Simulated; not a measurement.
Reactions of C2H7FSeSi, SMILES `C[Si](C)(F)[SeH]`.

Gas-phase electronic energies from the program, PBE0-D4/def2-TZVP geometries. CBS: MP2 limit from def2 TZ/QZ plus the TZ coupled-cluster correction, frozen cores. Functionals use def2-TZVPP. Elements past krypton have def2 core potentials. For Ga, I, Se, Y outer-core shells are correlated without core-valence functions, which leaves a few kJ/mol of doubt a bond. Scalar relativity is left out up to krypton. One conformer a species, not always the lowest.

```tsv
reaction	CCSD(T)/CBS(def2) (kcal/mol)
`C[Si](C)(F)[SeH]` + `CC(=O)I` → `C[Si](C)(F)I` + `CC(=O)[SeH]`	-6.8
`C[Si](C)(F)[SeH]` + `BC[SiH2]S` → `S[SiH2]C[SeH]` + `B[Si](C)(C)F`	40.5
`C[Si](C)(F)[SeH]` + `CO[Si](S)(Cl)Cl` → `C[Si](C)(F)S` + `CO[Si](Cl)(Cl)[SeH]`	?
`C[Si](C)(F)[SeH]` + `[GaH3]` → `C[Si](C)(F)[GaH2]` + H₂Se	?
`C[Si](C)(F)[SeH]` + `CO[Si](O)(F)F` → `CO[Si](C)(F)[SeH]` + `C[Si](O)(F)F`	-1.5
`C[Si](C)(F)[SeH]` + `CCI` → `CC(C)I` + `C[SiH](F)[SeH]`	?
`C[Si](C)(F)[SeH]` + `C#C[SiH](Cl)Cl` → `C[Si](F)(Cl)[SeH]` + `C#C[SiH](C)Cl`	-3.1
`C[Si](C)(F)[SeH]` + `F[SiH]([SeH])O[SiH3]` → `C[Si](C)([SeH])[SeH]` + `F[SiH](F)O[SiH3]`	-6.9
`C[Si](C)(F)[SeH]` + `C[SiH](O)Cl` → `CO[SiH](C)Cl` + `C[SiH](F)[SeH]`	24.7
`C[Si](C)(F)[SeH]` + `[CH3][Y]([F])[Cl]` → `C[Si](F)(Cl)[SeH]` + `[CH3][Y]([CH3])[F]`	38.2
```

Problem. Fill in the missing values. (Estimate.)

Solution. The program gave: `C[Si](C)(F)[SeH]` + `CO[Si](S)(Cl)Cl` → `C[Si](C)(F)S` + `CO[Si](Cl)(Cl)[SeH]`: +0.2 kcal/mol; `C[Si](C)(F)[SeH]` + `[GaH3]` → `C[Si](C)(F)[GaH2]` + H₂Se: +15.9 kcal/mol; `C[Si](C)(F)[SeH]` + `CCI` → `CC(C)I` + `C[SiH](F)[SeH]`: +9.4 kcal/mol.

Largest T1 diagnostic: 0.014, for `CC(=O)[SeH]`.

Wall times of runs on species here (3 to 13 atoms): PBE0-D4/def2-TZVPP single point (29 runs), 0.56 to 8 s each on 2 to 4 threads, plus one NVIDIA H100 GPU for 6 of the runs; PBE0-D4/def2-TZVP vibrational analysis (22 runs), 4.5 s to 5.4 min each on 2 to 4 threads, plus one NVIDIA H100 GPU for 2 of the runs. They ran on various AMD EPYC, Arm Neoverse and Intel Xeon processors (where recorded). Some hosts and some GPUs were shared, so the times are rough. The program was a development build.
